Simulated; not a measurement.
Results of a calculation; reference values are marked as such.
All-electron atom: Ds in [Rn] 5f14 6d8 7s2 (a chosen configuration; the ground configuration is not known). Code: a radial shooting solver on a logarithmic mesh with Libxc functionals. Model: scalar-relativistic Kohn-Sham, PBEsol, spin-polarised, spherical densities, point nucleus; open shells are filled with parallel spins first (spin-orbit coupling, left out, can overturn this in heavy ions).

Radial electron density D(r) = 4 pi r^2 rho(r):

r (bohr),D(r) (e/bohr),spin D(r)
0.001004,63.74,0.00000752
0.001371,84.81,0.00000844
0.001873,109.4,0.00000714
0.002559,135.2,-1.63e-07
0.003496,157.9,-0.0000216
0.004776,171.2,-0.0000729
0.006524,170.0,-0.000178
0.008913,156.1,-0.000346
0.01218,144.1,-0.000456
0.01664,157.0,0.000167
0.02273,198.8,0.00381
0.03105,229.2,0.0157
0.04242,206.9,0.0417
0.05795,181.1,0.0721
0.07917,215.6,0.0635
0.1082,214.6,0.00285
0.1478,156.6,0.0242
0.2019,172.8,0.128
0.2758,142.3,0.0294
0.3767,73.92,0.0926
0.5147,71.97,0.275
0.7031,51.58,-0.0233
0.9606,27.79,0.410
1.312,15.39,1.31
1.793,7.711,1.24
2.449,3.441,0.567
3.346,1.114,0.130
4.571,0.2037,0.0106
6.245,0.01790,-0.000438
8.532,0.0005889,-0.0000714

D(r) has 5 maxima, at r = 0.00543, 0.0318, 0.0929, 0.219, 0.507 bohr, and minima at 0.0126, 0.0566, 0.159, 0.421 bohr, inside which lie 1.78, 10.49, 30.27, 62.92 electrons.

Cost: the calculation behind this took 0.42 s (wall time) on one thread (processor not recorded).
